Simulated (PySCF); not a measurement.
$^{29}$Si chemical shifts

- GIAO PBE0/pcSseg-1 shieldings
- geometry: GFN2-xTB
- code: PySCF 2.14
- isolated molecule, one averaged value for each set of equivalent atoms, non-relativistic Hamiltonian, a single conformation

Shieldings were converted by a linear fit to measured shifts: $^{29}$Si (scatter 8.9 ppm rms, 25.8 ppm with the 6 outliers that the fit left out vs TMS, solution or neat liquid). A few per cent of atoms miss by over 2 rms, more outside the fitted compound classes.

**Question.** Give the $^{29}$Si shifts of `O=CCC(=O)[SiH2]CCl`, `CCC[SiH]1CCCC1`, `FC[SiH2]CC[SiH3]`, `F[C@@H]([SiH3])[Si@H](Cl)CC(F)(F)F`.

**Answer.** 
```csv
compound,environment,δ (ppm)
O=CCC(=O)[SiH2]CCl,"silicon bonded to 2 C, 2 H",-61.8
CCC[SiH]1CCCC1,"silicon bonded to 3 C, H, in a 5-membered ring",-8.4
[F:1][CH2:2][SiH2:3][CH2:4][CH2:5][SiH3:6],"Si3: silicon bonded to 2 C, 2 H",-39.9
[F:1][CH2:2][SiH2:3][CH2:4][CH2:5][SiH3:6],"Si6: silicon bonded to C, 3 H",-61.6
[F:1][C@@H:2]([SiH3:3])[Si@H:4]([Cl:5])[CH2:6][C:7]([F:8])([F:9])[F:10],"Si4: silicon bonded to 2 C, Cl, H",-7.9
[F:1][C@@H:2]([SiH3:3])[Si@H:4]([Cl:5])[CH2:6][C:7]([F:8])([F:9])[F:10],"Si3: silicon bonded to C, 3 H",-71.8
```

**Question.** Match the shifts -12.7, -33.3, -56.4, -71.6 ppm to `C[C@H]1C=C[P@](=O)(C[SiH3])C=C1`, `CC(=O)[SiH2]S`, `CSC1=CC=C[Si@H]1Cl`, `C#C/C=C(\Cl)[SiH2]SC`.

**Answer.** -12.7: CSC1=CC=C[Si@H]1Cl (silicon bonded to 2 C, Cl, H, in a 5-membered ring); -33.3: C#C/C=C(\Cl)[SiH2]SC (silicon bonded to C, S, 2 H); -56.4: CC(=O)[SiH2]S (silicon bonded to C, S, 2 H); -71.6: C[C@H]1C=C[P@](=O)(C[SiH3])C=C1 (silicon bonded to C, 3 H).

Run times: 8 timed runs behind this (PBE0/pcSseg-1 NMR shielding; inputs of 11 to 24 atoms) needed 20 s to 2.9 min of wall time each (median 70 s), on one thread of various Arm Neoverse and Intel Xeon processors (where recorded). Some hosts were shared with other jobs, which can slow a run.
